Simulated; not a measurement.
**Molecular dynamics of C2H8GeO**

Input file:

```yaml
crystal:
  periodic: [false, false, false]
  atoms:
    - { symbol: Ge, position_ang: [-0.445813, -0.005218, 0.471862] }
    - { symbol: H, position_ang: [0.768874, -0.017999, 1.574247] }
    - { symbol: O, position_ang: [1.63636, 0.007885, 0.457502] }
    - { symbol: H, position_ang: [1.909606, -0.934481, 0.437502] }
    - { symbol: C, position_ang: [-0.810063, 1.585566, -0.645611] }
    - { symbol: H, position_ang: [-1.896, 1.671945, -0.852996] }
    - { symbol: H, position_ang: [-0.469909, 2.507941, -0.13771] }
    - { symbol: H, position_ang: [-0.268208, 1.478702, -1.607989] }
    - { symbol: C, position_ang: [-0.885069, -1.587392, -0.647592] }
    - { symbol: H, position_ang: [-0.608094, -2.533751, -0.143875] }
    - { symbol: H, position_ang: [-1.974005, -1.611902, -0.857252] }
    - { symbol: H, position_ang: [-0.346381, -1.513298, -1.615586] }
basis:
  gaussian: { orbitals: def2-SVP }
hamiltonian:
  xc: pbe
md:
  timestep: 0.5
  n_steps: 200
  ensemble: nve
  temperature: 300.0
  initial_velocities: maxwell_boltzmann
  seed: 6957
```

Run as:

```bash
$ dft run input.yaml --threads 4 --pin off --max-ram 5120MiB --backend cpu --events-out ev --progress --plain --runs-dir out
```

It starts at the highest image of a converged band. Of that band: Neighbouring images differ by up to 2.2 eV, so the band resolves the path poorly. A vibrational analysis at the climbing image gives one clearly imaginary mode, 1136i cm⁻¹: a first-order saddle point.

Output, in part (one step line in 3, the closing report, with atoms numbered from 0):

```
md step     0: t =     0.00 fs  T =   300.0 K  F+E_penalty+E_count = -60744.09822626 eV  E_kin = 0.387780 eV  conserved = -60743.71044626 eV  (29 SCF iters)
md step     3: t =     1.50 fs  T =   258.9 K  F+E_penalty+E_count = -60744.04430887 eV  E_kin = 0.334628 eV  conserved = -60743.70968112 eV  (30 SCF iters)
md step     6: t =     3.00 fs  T =   196.3 K  F+E_penalty+E_count = -60743.96292390 eV  E_kin = 0.253768 eV  conserved = -60743.70915594 eV  (32 SCF iters)
md step     9: t =     4.50 fs  T =   163.3 K  F+E_penalty+E_count = -60743.92062793 eV  E_kin = 0.211083 eV  conserved = -60743.70954494 eV  (32 SCF iters)
md step    12: t =     6.00 fs  T =   131.9 K  F+E_penalty+E_count = -60743.87996418 eV  E_kin = 0.170445 eV  conserved = -60743.70951872 eV  (32 SCF iters)
md step    15: t =     7.50 fs  T =   107.8 K  F+E_penalty+E_count = -60743.84820502 eV  E_kin = 0.139296 eV  conserved = -60743.70890902 eV  (31 SCF iters)
md step    18: t =     9.00 fs  T =   143.5 K  F+E_penalty+E_count = -60743.89465728 eV  E_kin = 0.185499 eV  conserved = -60743.70915871 eV  (30 SCF iters)
md step    21: t =    10.50 fs  T =   215.2 K  F+E_penalty+E_count = -60743.98801931 eV  E_kin = 0.278103 eV  conserved = -60743.70991626 eV  (31 SCF iters)
md step    24: t =    12.00 fs  T =   257.6 K  F+E_penalty+E_count = -60744.04258622 eV  E_kin = 0.333015 eV  conserved = -60743.70957146 eV  (31 SCF iters)
md step    27: t =    13.50 fs  T =   297.2 K  F+E_penalty+E_count = -60744.09344956 eV  E_kin = 0.384096 eV  conserved = -60743.70935310 eV  (29 SCF iters)
md step    30: t =    15.00 fs  T =   353.0 K  F+E_penalty+E_count = -60744.16678203 eV  E_kin = 0.456306 eV  conserved = -60743.71047603 eV  (29 SCF iters)
md step    33: t =    16.50 fs  T =   360.3 K  F+E_penalty+E_count = -60744.17539872 eV  E_kin = 0.465722 eV  conserved = -60743.70967711 eV  (29 SCF iters)
md step    36: t =    18.00 fs  T =   409.9 K  F+E_penalty+E_count = -60744.23894592 eV  E_kin = 0.529809 eV  conserved = -60743.70913652 eV  (29 SCF iters)
md step    39: t =    19.50 fs  T =   528.8 K  F+E_penalty+E_count = -60744.39469646 eV  E_kin = 0.683513 eV  conserved = -60743.71118343 eV  (30 SCF iters)
md step    42: t =    21.00 fs  T =   563.0 K  F+E_penalty+E_count = -60744.43801694 eV  E_kin = 0.727700 eV  conserved = -60743.71031654 eV  (30 SCF iters)
md step    45: t =    22.50 fs  T =   576.3 K  F+E_penalty+E_count = -60744.45428138 eV  E_kin = 0.744936 eV  conserved = -60743.70934584 eV  (30 SCF iters)
md step    48: t =    24.00 fs  T =   662.9 K  F+E_penalty+E_count = -60744.56705486 eV  E_kin = 0.856867 eV  conserved = -60743.71018747 eV  (29 SCF iters)
md step    51: t =    25.50 fs  T =   725.3 K  F+E_penalty+E_count = -60744.65000481 eV  E_kin = 0.937542 eV  conserved = -60743.71246251 eV  (30 SCF iters)
md step    54: t =    27.00 fs  T =   639.9 K  F+E_penalty+E_count = -60744.53530966 eV  E_kin = 0.827174 eV  conserved = -60743.70813593 eV  (29 SCF iters)
md step    57: t =    28.50 fs  T =   651.4 K  F+E_penalty+E_count = -60744.55398163 eV  E_kin = 0.841944 eV  conserved = -60743.71203714 eV  (30 SCF iters)
md step    60: t =    30.00 fs  T =   554.0 K  F+E_penalty+E_count = -60744.42596919 eV  E_kin = 0.716036 eV  conserved = -60743.70993338 eV  (29 SCF iters)
md step    63: t =    31.50 fs  T =   462.9 K  F+E_penalty+E_count = -60744.30675443 eV  E_kin = 0.598326 eV  conserved = -60743.70842889 eV  (29 SCF iters)
md step    66: t =    33.00 fs  T =   526.9 K  F+E_penalty+E_count = -60744.39134338 eV  E_kin = 0.681078 eV  conserved = -60743.71026574 eV  (28 SCF iters)
md step    69: t =    34.50 fs  T =   566.8 K  F+E_penalty+E_count = -60744.44518670 eV  E_kin = 0.732667 eV  conserved = -60743.71251981 eV  (27 SCF iters)
md step    72: t =    36.00 fs  T =   462.1 K  F+E_penalty+E_count = -60744.30473325 eV  E_kin = 0.597354 eV  conserved = -60743.70737966 eV  (28 SCF iters)
md step    75: t =    37.50 fs  T =   545.5 K  F+E_penalty+E_count = -60744.41734834 eV  E_kin = 0.705108 eV  conserved = -60743.71223987 eV  (28 SCF iters)
md step    78: t =    39.00 fs  T =   521.9 K  F+E_penalty+E_count = -60744.38564873 eV  E_kin = 0.674569 eV  conserved = -60743.71108005 eV  (28 SCF iters)
md step    81: t =    40.50 fs  T =   403.3 K  F+E_penalty+E_count = -60744.22929909 eV  E_kin = 0.521248 eV  conserved = -60743.70805075 eV  (28 SCF iters)
md step    84: t =    42.00 fs  T =   465.1 K  F+E_penalty+E_count = -60744.31066754 eV  E_kin = 0.601226 eV  conserved = -60743.70944197 eV  (30 SCF iters)
md step    87: t =    43.50 fs  T =   568.9 K  F+E_penalty+E_count = -60744.44845448 eV  E_kin = 0.735374 eV  conserved = -60743.71308036 eV  (29 SCF iters)
md step    90: t =    45.00 fs  T =   494.3 K  F+E_penalty+E_count = -60744.34643021 eV  E_kin = 0.638886 eV  conserved = -60743.70754424 eV  (29 SCF iters)
md step    93: t =    46.50 fs  T =   599.8 K  F+E_penalty+E_count = -60744.48710511 eV  E_kin = 0.775268 eV  conserved = -60743.71183759 eV  (28 SCF iters)
md step    96: t =    48.00 fs  T =   645.8 K  F+E_penalty+E_count = -60744.54583131 eV  E_kin = 0.834793 eV  conserved = -60743.71103818 eV  (28 SCF iters)
md step    99: t =    49.50 fs  T =   595.9 K  F+E_penalty+E_count = -60744.47949978 eV  E_kin = 0.770245 eV  conserved = -60743.70925448 eV  (30 SCF iters)
md step   102: t =    51.00 fs  T =   615.9 K  F+E_penalty+E_count = -60744.50612430 eV  E_kin = 0.796075 eV  conserved = -60743.71004894 eV  (30 SCF iters)
md step   105: t =    52.50 fs  T =   623.6 K  F+E_penalty+E_count = -60744.51819270 eV  E_kin = 0.806022 eV  conserved = -60743.71217050 eV  (30 SCF iters)
md step   108: t =    54.00 fs  T =   525.9 K  F+E_penalty+E_count = -60744.38746348 eV  E_kin = 0.679767 eV  conserved = -60743.70769629 eV  (29 SCF iters)
md step   111: t =    55.50 fs  T =   598.9 K  F+E_penalty+E_count = -60744.48647071 eV  E_kin = 0.774180 eV  conserved = -60743.71229119 eV  (29 SCF iters)
md step   114: t =    57.00 fs  T =   568.3 K  F+E_penalty+E_count = -60744.44483823 eV  E_kin = 0.734532 eV  conserved = -60743.71030624 eV  (29 SCF iters)
md step   117: t =    58.50 fs  T =   502.6 K  F+E_penalty+E_count = -60744.35833930 eV  E_kin = 0.649720 eV  conserved = -60743.70861951 eV  (30 SCF iters)
md step   120: t =    60.00 fs  T =   561.8 K  F+E_penalty+E_count = -60744.43673049 eV  E_kin = 0.726227 eV  conserved = -60743.71050350 eV  (29 SCF iters)
md step   123: t =    61.50 fs  T =   567.3 K  F+E_penalty+E_count = -60744.44600264 eV  E_kin = 0.733346 eV  conserved = -60743.71265669 eV  (29 SCF iters)
md step   126: t =    63.00 fs  T =   421.0 K  F+E_penalty+E_count = -60744.25151934 eV  E_kin = 0.544160 eV  conserved = -60743.70735981 eV  (29 SCF iters)
md step   129: t =    64.50 fs  T =   472.2 K  F+E_penalty+E_count = -60744.32227899 eV  E_kin = 0.610310 eV  conserved = -60743.71196946 eV  (28 SCF iters)
md step   132: t =    66.00 fs  T =   446.3 K  F+E_penalty+E_count = -60744.28775358 eV  E_kin = 0.576940 eV  conserved = -60743.71081395 eV  (29 SCF iters)
md step   135: t =    67.50 fs  T =   353.5 K  F+E_penalty+E_count = -60744.16532899 eV  E_kin = 0.456984 eV  conserved = -60743.70834468 eV  (29 SCF iters)
md step   138: t =    69.00 fs  T =   421.2 K  F+E_penalty+E_count = -60744.25396159 eV  E_kin = 0.544457 eV  conserved = -60743.70950504 eV  (29 SCF iters)
md step   141: t =    70.50 fs  T =   530.1 K  F+E_penalty+E_count = -60744.39791269 eV  E_kin = 0.685236 eV  conserved = -60743.71267645 eV  (30 SCF iters)
md step   144: t =    72.00 fs  T =   484.4 K  F+E_penalty+E_count = -60744.33470506 eV  E_kin = 0.626111 eV  conserved = -60743.70859390 eV  (28 SCF iters)
md step   147: t =    73.50 fs  T =   534.9 K  F+E_penalty+E_count = -60744.40307422 eV  E_kin = 0.691465 eV  conserved = -60743.71160874 eV  (30 SCF iters)
md step   150: t =    75.00 fs  T =   524.1 K  F+E_penalty+E_count = -60744.38793574 eV  E_kin = 0.677395 eV  conserved = -60743.71054113 eV  (29 SCF iters)
md step   153: t =    76.50 fs  T =   465.4 K  F+E_penalty+E_count = -60744.31118605 eV  E_kin = 0.601583 eV  conserved = -60743.70960256 eV  (29 SCF iters)
md step   156: t =    78.00 fs  T =   453.7 K  F+E_penalty+E_count = -60744.29640209 eV  E_kin = 0.586441 eV  conserved = -60743.70996087 eV  (29 SCF iters)
md step   159: t =    79.50 fs  T =   443.2 K  F+E_penalty+E_count = -60744.28421869 eV  E_kin = 0.572832 eV  conserved = -60743.71138707 eV  (29 SCF iters)
md step   162: t =    81.00 fs  T =   381.2 K  F+E_penalty+E_count = -60744.20116648 eV  E_kin = 0.492794 eV  conserved = -60743.70837239 eV  (32 SCF iters)
md step   165: t =    82.50 fs  T =   444.7 K  F+E_penalty+E_count = -60744.28680154 eV  E_kin = 0.574879 eV  conserved = -60743.71192285 eV  (31 SCF iters)
md step   168: t =    84.00 fs  T =   416.2 K  F+E_penalty+E_count = -60744.24846719 eV  E_kin = 0.538014 eV  conserved = -60743.71045337 eV  (30 SCF iters)
md step   171: t =    85.50 fs  T =   351.9 K  F+E_penalty+E_count = -60744.16391607 eV  E_kin = 0.454890 eV  conserved = -60743.70902587 eV  (30 SCF iters)
md step   174: t =    87.00 fs  T =   382.5 K  F+E_penalty+E_count = -60744.20477271 eV  E_kin = 0.494406 eV  conserved = -60743.71036711 eV  (30 SCF iters)
md step   177: t =    88.50 fs  T =   378.0 K  F+E_penalty+E_count = -60744.20061676 eV  E_kin = 0.488538 eV  conserved = -60743.71207842 eV  (28 SCF iters)
md step   180: t =    90.00 fs  T =   255.6 K  F+E_penalty+E_count = -60744.03868783 eV  E_kin = 0.330445 eV  conserved = -60743.70824304 eV  (28 SCF iters)
md step   183: t =    91.50 fs  T =   275.9 K  F+E_penalty+E_count = -60744.06750226 eV  E_kin = 0.356686 eV  conserved = -60743.71081602 eV  (29 SCF iters)
md step   186: t =    93.00 fs  T =   290.1 K  F+E_penalty+E_count = -60744.08582045 eV  E_kin = 0.374965 eV  conserved = -60743.71085511 eV  (29 SCF iters)
md step   189: t =    94.50 fs  T =   248.5 K  F+E_penalty+E_count = -60744.03033616 eV  E_kin = 0.321154 eV  conserved = -60743.70918194 eV  (29 SCF iters)
md step   192: t =    96.00 fs  T =   293.0 K  F+E_penalty+E_count = -60744.08810825 eV  E_kin = 0.378704 eV  conserved = -60743.70940398 eV  (31 SCF iters)
md step   195: t =    97.50 fs  T =   388.8 K  F+E_penalty+E_count = -60744.21452501 eV  E_kin = 0.502615 eV  conserved = -60743.71191034 eV  (30 SCF iters)
md step   198: t =    99.00 fs  T =   370.2 K  F+E_penalty+E_count = -60744.18808068 eV  E_kin = 0.478477 eV  conserved = -60743.70960341 eV  (31 SCF iters)
md step   200: t =   100.00 fs  T =   372.2 K  F+E_penalty+E_count = -60744.19131035 eV  E_kin = 0.481054 eV  conserved = -60743.71025649 eV  (30 SCF iters)
Total energy: -60744.19134423 eV, -2232.3078580088 hartree
Atom 0 at    -0.788026     0.043879     0.614785 Å, force     0.901826     0.086144    -0.928244 eV/Å
Atom 1 at     2.569468     0.386850    -0.231183 Å, force     0.176457     2.145168    -1.353363 eV/Å
Atom 2 at     2.426353    -0.312214     0.369907 Å, force    -0.877632    -0.394215     2.104156 eV/Å
Atom 3 at     2.771738    -1.026849    -0.141610 Å, force     0.428800    -1.637634    -0.666655 eV/Å
Atom 4 at    -0.642063     1.448339    -0.875272 Å, force    -0.681183    -0.580654    -0.618485 eV/Å
Atom 5 at    -1.735626     1.657015    -0.978466 Å, force    -0.227691     0.019475    -0.030397 eV/Å
Atom 6 at    -0.245875     2.461696    -0.713624 Å, force     0.431574     0.134868     0.090792 eV/Å
Atom 7 at    -0.372362     0.986659    -1.887835 Å, force     0.130783     0.704069     0.979206 eV/Å
Atom 8 at    -0.425082    -1.369971    -0.824475 Å, force    -0.836565    -0.148746     0.675134 eV/Å
Atom 9 at     0.143800    -2.238565    -0.444384 Å, force    -0.281486    -0.251465    -0.018154 eV/Å
Atom 10 at    -1.454883    -1.651834    -1.181599 Å, force     0.367301    -0.317052     0.185573 eV/Å
Atom 11 at     0.075638    -0.940395    -1.688536 Å, force     0.467815     0.240042    -0.419564 eV/Å
Dipole moment:     0.301324    -0.020043    -0.407404 e Å
```

All steps were run. The conserved energy stayed within 0.26 meV per atom of its start (net change 0.016 meV per atom), so the integration is sound. The kinetic energy rose, since the run started high on the potential surface and went downhill. It ends in pieces (C2H6Ge + H2O), so much of that is their flight and rotation, not heat. A run of 0.1 ps of so small a system gives no equilibrium averages. The orbitals stay closed-shell, which can raise the energy where a bond breaks towards radicals; this wasn't checked here.

Between its relaxed ends the band would form H2–O3 and break Ge1–H2. These pairs go: H2–O3 1.41 → 0.93 Å, Ge1–H2 1.64 → 3.48 Å. In the last frame they stand as after the step (other bonds may differ from the relaxed reactants and products). Also parted: Ge1–O3 2.08 → 3.24 Å. It ends as C2H6Ge + H2O. Pairs count as bonded within 1.25 times the sum of covalent radii (0.12 Å more for H–H).

Last frame:

```xyz
12
Properties=species:S:1:pos:R:3
Ge -0.788 0.044 0.615
H 2.570 0.387 -0.231
O 2.426 -0.312 0.370
H 2.772 -1.027 -0.142
C -0.642 1.448 -0.875
H -1.736 1.657 -0.979
H -0.246 2.462 -0.714
H -0.372 0.987 -1.888
C -0.425 -1.370 -0.825
H 0.144 -2.239 -0.444
H -1.455 -1.652 -1.182
H 0.076 -0.940 -1.688
```

Time of the run: 2.8 min on 4 threads of Intel(R) Xeon(R) Platinum 8488C (Sapphire Rapids), with other jobs on the host, peak memory 0.18 GiB.
